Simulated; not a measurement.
## Reading a saddle point

A first-order saddle point of GaNH4Cl2, singlet, PBE0-D4/def2-TZVP, with one imaginary mode of 1316i cm⁻¹:

```xyz
8
angstrom
Ga -0.6888 0.1878 -0.4710
N 1.0699 0.0296 0.3235
Cl -0.9946 -0.8764 -2.2963
Cl -1.7553 1.9867 -0.0425
H 0.0361 -0.7407 0.9531
H -0.9210 -0.9824 0.9371
H 1.7962 -0.4393 -0.2036
H 1.4575 0.8349 0.7995
```

Basis: def2-TZVPP and def2-QZVPP; cores frozen in the correlated methods. Filled d shells of the heavier atoms are correlated. The def2 sets are not built for correlating such inner shells, so the correlated values are less sure here. Extrapolation: Hartree–Fock as exp(−7.88 √X), correlation as X^−2.97.

Task: Which contacts change along the imaginary mode, and what lies on either side? (A judgement: the text doesn't fix the answer.)

Result: The calculation gives: The step is GaNH₂Cl₂ ([NH2][Ga]([Cl])[Cl]) + H₂ → GaHCl₂ ([Cl][GaH][Cl]) + NH₃ (still joined by a long Ga–N bond), with the molecules in contact on both sides. Shortening one way: Ga1–H6, N2–H5; lengthening the same way: Ga1–N2, H5–H6.
```
  pair  one side (Å)  saddle (Å)  other side (Å)
Ga1–H6          2.94        1.85            1.56
 N2–H5          3.15        1.43            1.01
Ga1–N2          1.80        1.94            2.10
 H5–H6          0.75        0.99            3.06
```

Task: Which side is lower, and how far does the saddle lie above each? (An estimate is asked for; the value comes from the calculation.)

Result: Computed: The side with Ga1–H6, N2–H5 short is lower by 23.64 kcal/mol; the saddle lies 48.89 kcal/mol above it and 25.25 kcal/mol above the other (CCSD(T) at an estimated basis limit (MP2 extrapolated from triple and quadruple zeta, plus CCSD(T) − MP2 in triple zeta); electronic energies).

No T1 diagnostic of these runs exceeds 0.012.

Labels in which every atom is bracketed show which atoms are joined, not bond orders.

For scale, one of the runs: CCSD(T)/def2-TZVPP, 219 basis functions, launched by `dft run in.yaml --threads 4 --pin off --events-out ev --progress --plain --max-ram 9574MiB`. The run took 34 s on 4 CPU threads of an AMD EPYC 9R45 (shared host), with 3.2 GiB of host memory at its peak.
